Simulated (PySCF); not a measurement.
## Radial density of Md⁶²⁺ (mendelevium, charge +62)

TPSS, [Kr] 4d3, high-spin 4F determinant. All numbers are calculated (PySCF 2.14, the spin-free X2C one-electron Hamiltonian (Gaussian nucleus), in an even-tempered Gaussian basis (18 s from 9.8 bohr⁻², ratio 2.5; 14 p from 13 bohr⁻², ratio 2.5; 8 d from 13 bohr⁻², ratio 2.5; 4 f from 54 bohr⁻², ratio 2.7; 3 g from 81 bohr⁻², ratio 2.7)).

```tsv
r (bohr)	4πr²ρ (e/bohr)	4πr²(ρα − ρβ)
0.0109	140.1	0.0080
0.0183	138.9	0.1035
0.0308	197.5	0.8644
0.0517	168.5	4.0547
0.0870	173.5	5.9007
0.146	121.8	0.0677
0.246	65.50	14.5613
0.414	12.79	3.5570
0.697	0.03619	0.0151
```

Densities and radii are taken from the X2C orbitals without a picture-change correction, which distorts them close to the nucleus.

Spin-orbit coupling is strong in this species (close to jj coupling), so the high-spin LS determinant is a model state, not a physical level.
